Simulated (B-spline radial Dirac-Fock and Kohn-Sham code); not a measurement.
## No³⁺: scattering cross sections and density moments

System: No³⁺, [Rn] 5f13.

Model: configuration-average Dirac-Fock orbitals. Program: a radial atomic solver.

- Sum of ⟨r⟩: 48.47 bohr
- Sum of ⟨r²⟩: 46.69 bohr²
- Sum of ⟨1/r⟩: 956.46 per bohr
- Langevin diamagnetic susceptibility: -37.0 × 10⁻⁶ cm³/mol
- Lamb shielding (α²/3)Σ⟨1/r⟩: 16980 ppm

Coherent scattering is the Thomson cross section weighted by f₀², without anomalous dispersion; incoherent scattering is Klein-Nishina weighted by S. The Lamb formula is the non-relativistic shielding expression. Electron correlation is left out.

```
hν (keV)  coherent (b)  incoherent (b)  incoherent per electron (b)
       1          6377          0.7714                      0.00779
       2          5996           2.595                       0.0262
       5          4442           8.498                       0.0858
      30         814.7           31.57                        0.319
     100         131.8           39.60                        0.400
     200         40.23           36.45                        0.368
     500         7.613           27.66                        0.279
    1000         2.044           20.61                        0.208
```

Incoherent scattering overtakes coherent scattering between 200 and 500 keV.

Values without a named source are computed, but for edge energies of neutral atoms, which are taken from tables.
